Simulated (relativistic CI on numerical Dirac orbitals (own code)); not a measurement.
# Electric-dipole lines of Cm XXIX

These numbers are calculated, not measured: Dirac-Coulomb-Breit CI, KLI orbitals optimised for each configuration, model QED (radiative potential, 1s self-energy scaled to tabulated hydrogen-like ionisation energies), unscaled Slater integrals (own radial code, finite nucleus).

CI space (outside the closed core [Kr] 4d10 4f14): 5s²5p⁶, 5s²5p⁵5d, 5s5p⁶5d, 5s²5p⁵5f, 5s²5p⁵5g, 5s5p⁶5f, 5s²5p⁵6s, 5s5p⁶5g, 5s²5p⁵6p, 5p⁶5d², 5p⁵5d³, 5p⁵5d²5f, 5p⁵5d²5g, 5p⁵5d²6s. Double excitations out of closed p, d and f shells are left out; levels of such configurations are missing from the list, as are those of other unlisted configurations, and high levels can miss mixing partners. These lack a partner that the ground configuration has and come out too high: 5s²5p⁵6p.

```
λ vac (Å)               Lower               Upper   A (s⁻¹)  E lower (eV)  E upper (eV)
   41.935      5s²5p⁶ ¹S0 [1]  5s²5p⁵6s ¹P°1 [25]  1.38e+12         0.000       295.658
   51.729   5s²5p⁵5d ³F°4 [6]   5s²5p⁵6p ³D3 [31]  6.14e+11       126.938       366.620
   57.328   5s²5p⁵5d ³F°3 [4]   5s²5p⁵6p ³D2 [29]  7.06e+11       114.143       330.416
   57.886      5s²5p⁶ ¹S0 [1]  5s²5p⁵5d ¹P°1 [11]  2.73e+12         0.000       214.186
   58.401     5p⁶5d² ¹G4 [69]   5p⁵5d³ ¹G°4 [162]  2.32e+12       593.386       805.683
   68.347   5s²5p⁵5d ³P°0 [2]    5s5p⁶5d ³D1 [22]  6.62e+11       109.016       290.421
   69.598   5s²5p⁵5d ³P°1 [3]    5s5p⁶5d ³D1 [22]  1.02e+12       112.276       290.421
   70.006   5s²5p⁵5d ¹D°2 [7]    5s5p⁶5d ¹D2 [27]  6.31e+11       128.706       305.811
   70.236   5s²5p⁵5d ³F°3 [4]    5s5p⁶5d ³D2 [23]  7.70e+11       114.143       290.669
   70.596   5s²5p⁵5d ³D°2 [5]    5s5p⁶5d ³D2 [23]  4.41e+11       115.043       290.669
   71.018   5s²5p⁵5d ³F°4 [6]    5s5p⁶5d ³D3 [26]  7.72e+11       126.938       301.519
   71.283  5s²5p⁵5g ³H°6 [42]    5s5p⁶5g ³G5 [65]  8.27e+11       408.649       582.581
   71.300   5s²5p⁵5f ³G5 [18]   5s5p⁶5f ³F°4 [52]  7.84e+11       276.981       450.871
   71.370   5s²5p⁵5f ³G4 [16]   5s5p⁶5f ³F°3 [50]  7.97e+11       275.122       448.843
   71.745   5s²5p⁵5d ¹D°2 [7]    5s5p⁶5d ³D3 [26]  3.43e+11       128.706       301.519
   73.273   5s²5p⁵5d ³D°3 [8]    5s5p⁶5d ³D3 [26]  4.77e+11       132.310       301.519
   76.079   5s²5p⁵5d ³D°2 [5]   5s²5p⁵5f ¹F3 [19]  2.58e+11       115.043       278.011
   76.385  5s²5p⁵5d ³F°2 [10]   5s²5p⁵5f ³G3 [30]  8.42e+11       200.876       363.192
   77.019   5s²5p⁵5d ³F°3 [4]   5s²5p⁵5f ³G4 [16]  8.20e+11       114.143       275.122
   77.044   5s²5p⁵5d ³D°2 [5]   5s²5p⁵5f ³F3 [17]  4.03e+11       115.043       275.970
   78.080    5s5p⁶5d ³D1 [22]   5s5p⁶5f ³F°2 [51]  1.20e+12       290.421       449.212
   78.385    5s5p⁶5d ³D2 [23]   5s5p⁶5f ³F°3 [50]  8.74e+11       290.669       448.843
   80.866  5s²5p⁵5d ¹P°1 [11]   5s²5p⁵5f ³F2 [33]  6.13e+11       214.186       367.505
   82.089  5s²5p⁵5d ³P°2 [12]   5s²5p⁵5f ³D3 [35]  8.23e+11       216.836       367.872
   82.633   5s²5p⁵5d ³F°4 [6]   5s²5p⁵5f ³G5 [18]  7.38e+11       126.938       276.981
   82.917  5s²5p⁵5d ³F°3 [13]   5s²5p⁵5f ³G4 [34]  7.38e+11       218.314       367.843
   83.014    5s5p⁶5d ³D3 [26]   5s5p⁶5f ³F°4 [52]  8.24e+11       301.519       450.871
   83.041   5s²5p⁵5d ¹D°2 [7]   5s²5p⁵5f ¹F3 [19]  3.86e+11       128.706       278.011
   83.161   5s²5p⁵5d ³D°3 [8]   5s²5p⁵5f ³F4 [20]  6.75e+11       132.310       281.399
   83.601    5s5p⁶5d ¹D2 [27]   5s5p⁶5f ¹F°3 [53]  8.76e+11       305.811       454.116
   85.871      5s²5p⁶ ¹S0 [1]   5s²5p⁵5d ¹P°1 [9]  9.29e+11         0.000       144.384
   88.970   5s²5p⁵5d ¹P°1 [9]   5s²5p⁵5f ¹D2 [21]  3.66e+11       144.384       283.739
   90.353   5s²5p⁵5f ³D2 [15]  5s²5p⁵5g ³F°3 [41]  3.79e+11       270.310       407.532
   91.682   5s²5p⁵5f ³G3 [30]  5s²5p⁵5g ³H°4 [56]  5.88e+11       363.192       498.424
   92.189   5s²5p⁵5f ³G4 [16]  5s²5p⁵5g ³H°5 [43]  5.77e+11       275.122       409.611
   92.441   5s²5p⁵5f ³F3 [17]  5s²5p⁵5g ³F°4 [44]  3.26e+11       275.970       410.093
   92.540   5s²5p⁵5f ¹F3 [19]  5s²5p⁵5g ¹G°4 [45]  3.97e+11       278.011       411.991
   92.890   5s²5p⁵5f ³F2 [33]  5s²5p⁵5g ³G°3 [59]  5.48e+11       367.505       500.980
   94.134   5s5p⁶5f ³F°4 [52]    5s5p⁶5g ³G5 [65]  5.59e+11       450.871       582.581
   94.150   5s²5p⁵5f ³D3 [35]  5s²5p⁵5g ³F°4 [58]  6.45e+11       367.872       499.561
   94.164   5s²5p⁵5f ³G5 [18]  5s²5p⁵5g ³H°6 [42]  5.68e+11       276.981       408.649
   94.284   5s²5p⁵5f ³G4 [34]  5s²5p⁵5g ³H°5 [57]  5.70e+11       367.843       499.343
   94.509   5s²5p⁵5f ³F4 [20]  5s²5p⁵5g ³G°5 [46]  5.41e+11       281.399       412.587
   95.743   5s²5p⁵5f ¹D2 [21]  5s²5p⁵5g ¹F°3 [47]  4.27e+11       283.739       413.235
   171.14  5s²5p⁵6s ³P°2 [24]   5s²5p⁵6p ³D3 [31]  1.30e+11       294.175       366.620
```

Terms are leading LS components. Brackets give the number of a level in order of energy, since labels repeat. The list gives strong lines, with weight on those to low levels, without lines whose two gauges differ by over a factor of 2.5, among the lowest 200 of 1262 levels, so that lines to higher ones, which can be the strongest, are missing. Levels whose partners in the same complex of configurations lie outside the list can be far off, and so can their lines. Rates are taken at the computed energies, electric ones in the length gauge.

At this charge energies of transitions that change n are usually good to better than 1 %, and those within a shell (Δn = 0) to a few per cent.

LS names give the leading component of a level, which can be under half, so a name can repeat, a term be missing and a line seem to break the LS rules.

The run behind this took 1.6 s on one thread of Arm Neoverse V1. The host was shared with other jobs, which can slow a run.
